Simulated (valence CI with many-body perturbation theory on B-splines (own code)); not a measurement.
**Forbidden lines of Fl11+**

Calculated by configuration interaction combined with many-body perturbation theory (CI+MBPT): three valence electrons over a frozen Dirac-Fock core [Rn] 5f14, radial functions for each j: 7 s, 7 p, 8 d, 6 f, 4 g, 1 h, with the one-electron correlation potential Σ1, the two-electron term Σ2, the three-electron term Σ3, Breit, model QED; selected CI, second order for the rest, scaled by the run's own slope (own B-spline code, finite nucleus).

No measured spectrum was set against this ion. As an estimate, terms of the open shell hold to 2 to 4 % of their energy, and close levels can change places. Excitations out of the core, of the other parity, are not computed and may begin above about 43.2 eV (a cautious bound); beyond it only levels of the ground parity were kept, without lifetimes. The start configuration was taken from a lighter ion of the sequence.

Lines 1 to 50 of 119 in falling wavelength, among levels below 348700 cm⁻¹, chosen from the decays that carry over 1 % of a level's rate. Wavelengths and rates use the calculated energies, so an error of 2000 cm⁻¹ moves a line at 9379 Å by 19 % and its rate by three times that or more. Electric multipoles are in the length gauge, E1 and E2 with the static RPA response of the core. S is in atomic units (e²a₀⁴ for E2 and M2, e²a₀⁶ for E3), for M1 in squared Bohr magnetons. Weak lines are less certain than strong ones. Lines between different terms over intervals too small for the method are left out, as are lines whose strength nearly cancels.

Levels are named by their leading jj configuration (3d3/2^4 stands for four electrons in 3d with j = 3/2), which in mixed levels can hold well under half, so a name can repeat and another be missing. Letters in brackets count levels of one name in rising energy.

```
λ vac (Å)                       Upper                      Lower  Type   A (s⁻¹)  S (a.u.)
     9379       (6d3/2^2 6d5/2) J=7/2  (6d3/2^2 6d5/2) J=5/2 [a]    M1  1.80e+01  4.41e+00
     4296   (6d3/2^2 6d5/2) J=5/2 [b]      (6d3/2^2 6d5/2) J=7/2    M1  1.27e+01  2.24e-01
     4274   (6d3/2 6d5/2^2) J=7/2 [b]  (6d3/2 6d5/2^2) J=7/2 [a]    M1  2.84e+01  6.57e-01
     3749   (6d3/2 6d5/2^2) J=3/2 [a]  (6d3/2^2 6d5/2) J=5/2 [b]    M1  5.32e+01  4.16e-01
     3647             (6d5/2^3) J=3/2  (6d3/2 6d5/2^2) J=3/2 [b]    M1  8.60e+01  6.19e-01
     3593   (6d3/2^2 6d5/2) J=5/2 [b]      (6d3/2^2 6d5/2) J=3/2    M1  8.39e+01  8.65e-01
     3220   (6d3/2 6d5/2^2) J=3/2 [b]      (6d3/2 6d5/2^2) J=1/2    M1  9.00e+01  4.45e-01
     3100   (6d3/2 6d5/2^2) J=5/2 [a]  (6d3/2^2 6d5/2) J=5/2 [b]    M1  3.69e+02  2.44e+00
     3070   (6d3/2 6d5/2^2) J=3/2 [b]  (6d3/2 6d5/2^2) J=3/2 [a]    M1  1.33e+02  5.70e-01
     2970  (6d3/2 6d5/2 7s) J=3/2 [a]         (6d3/2^2 7s) J=1/2    M1  4.66e+02  1.81e+00
     2946   (6d3/2^2 6d5/2) J=5/2 [b]  (6d3/2^2 6d5/2) J=5/2 [a]    M1  2.16e+01  1.23e-01
     2586             (6d5/2^3) J=5/2  (6d3/2 6d5/2^2) J=3/2 [b]    M1  2.33e+02  8.96e-01
     2546   (6d3/2 6d5/2^2) J=5/2 [b]  (6d3/2^2 6d5/2) J=5/2 [b]    M1  4.94e+02  1.81e+00
     2467             (6d5/2^3) J=9/2     (6d3/2 6d5/2^2) J=11/2    M1  1.39e+02  7.75e-01
     2440   (6d3/2 6d5/2^2) J=7/2 [a]      (6d3/2^2 6d5/2) J=7/2    M1  6.62e+02  2.85e+00
     2433   (6d3/2 6d5/2^2) J=7/2 [b]  (6d3/2^2 6d5/2) J=5/2 [b]    M1  1.28e+02  5.45e-01
     2406   (6d3/2^2 6d5/2) J=5/2 [a]            (6d3/2^3) J=3/2    M1  1.84e+03  5.69e+00
     2369  (6d3/2 6d5/2 7s) J=7/2 [a]         (6d3/2^2 7s) J=5/2    M1  1.78e+03  7.04e+00
     2240       (6d3/2 6d5/2^2) J=9/2      (6d3/2^2 6d5/2) J=9/2    M1  1.28e+03  5.35e+00
     2185       (6d3/2 6d5/2^2) J=9/2      (6d3/2^2 6d5/2) J=7/2    M1  8.00e+02  3.09e+00
     2110             (6d5/2^3) J=3/2  (6d3/2 6d5/2^2) J=5/2 [b]    M1  1.84e+02  2.57e-01
     2098       (6d3/2^2 6d5/2) J=3/2            (6d3/2^3) J=3/2    M1  1.47e+03  2.02e+00
     2024   (6d3/2 6d5/2^2) J=3/2 [a]      (6d3/2^2 6d5/2) J=1/2    M1  4.65e+02  5.72e-01
     1964       (6d3/2 6d5/2^2) J=1/2      (6d3/2^2 6d5/2) J=1/2    M1  2.60e+03  1.46e+00
     1962             (6d5/2^3) J=9/2      (6d3/2 6d5/2^2) J=9/2    M1  1.79e+03  5.01e+00
     1936   (6d3/2 6d5/2^2) J=7/2 [a]  (6d3/2^2 6d5/2) J=5/2 [a]    M1  2.99e+03  6.43e+00
     1915       (6d3/2^2 6d5/2) J=7/2            (6d3/2^3) J=3/2    E2  4.22e+00  7.76e-01
     1895       (6d3/2^2 6d5/2) J=1/2            (6d3/2^3) J=3/2    M1  5.50e+02  2.78e-01
     1895       (6d3/2^2 6d5/2) J=1/2            (6d3/2^3) J=3/2    E2  2.34e+01  1.02e+00
     1853  (6d3/2 6d5/2 7s) J=5/2 [a]         (6d3/2^2 7s) J=3/2    M1  1.83e+03  2.60e+00
     1838             (6d5/2^3) J=3/2  (6d3/2 6d5/2^2) J=5/2 [a]    M1  1.48e+03  1.36e+00
     1835   (6d3/2 6d5/2^2) J=3/2 [a]      (6d3/2^2 6d5/2) J=3/2    M1  2.73e+03  2.50e+00
     1816      (6d3/2 6d5/2^2) J=11/2      (6d3/2^2 6d5/2) J=9/2    M1  8.96e+02  2.39e+00
     1801   (6d3/2 6d5/2^2) J=5/2 [a]      (6d3/2^2 6d5/2) J=7/2    M1  8.59e+01  1.12e-01
     1794             (6d5/2^3) J=9/2  (6d3/2 6d5/2^2) J=7/2 [a]    M1  2.57e+03  5.49e+00
     1785       (6d3/2 6d5/2^2) J=1/2      (6d3/2^2 6d5/2) J=3/2    M1  1.58e+02  6.66e-02
     1760             (6d5/2^3) J=5/2  (6d3/2 6d5/2^2) J=7/2 [b]    M1  6.01e+02  7.29e-01
     1743  (6d3/2 6d5/2 7s) J=5/2 [b]         (6d3/2^2 7s) J=5/2    M1  1.06e+03  1.24e+00
     1710             (6d5/2^3) J=3/2      (6d3/2 6d5/2^2) J=1/2    M1  1.07e+03  7.95e-01
     1705             (6d5/2^3) J=5/2  (6d3/2 6d5/2^2) J=5/2 [b]    M1  9.17e+02  1.01e+00
     1688   (6d3/2 6d5/2^2) J=3/2 [b]  (6d3/2^2 6d5/2) J=5/2 [b]    M1  1.48e+03  1.05e+00
     1667             (6d5/2^3) J=3/2  (6d3/2 6d5/2^2) J=3/2 [a]    M1  1.66e+03  1.14e+00
     1664   (6d3/2 6d5/2^2) J=5/2 [a]      (6d3/2^2 6d5/2) J=3/2    M1  1.52e+03  1.55e+00
     1650   (6d3/2 6d5/2^2) J=3/2 [a]  (6d3/2^2 6d5/2) J=5/2 [a]    M1  1.24e+03  8.23e-01
     1599   (6d3/2 6d5/2^2) J=5/2 [b]      (6d3/2^2 6d5/2) J=7/2    M1  7.59e+02  6.90e-01
     1581   (6d3/2 6d5/2^2) J=7/2 [b]      (6d3/2^2 6d5/2) J=9/2    M1  4.21e+02  4.94e-01
     1581   (6d3/2 6d5/2^2) J=7/2 [b]      (6d3/2^2 6d5/2) J=9/2    E2  2.55e+01  1.80e+00
     1553   (6d3/2 6d5/2^2) J=7/2 [b]      (6d3/2^2 6d5/2) J=7/2    M1  4.63e+02  5.15e-01
     1523             (6d5/2^3) J=5/2  (6d3/2 6d5/2^2) J=5/2 [a]    M1  1.66e+03  1.31e+00
     1511   (6d3/2 6d5/2^2) J=5/2 [a]  (6d3/2^2 6d5/2) J=5/2 [a]    M1  2.14e+02  1.64e-01
```

The calculation behind this took 1.9 min of wall time on one thread of Intel Xeon at 2.3 GHz. The host was shared, so the time is rough.
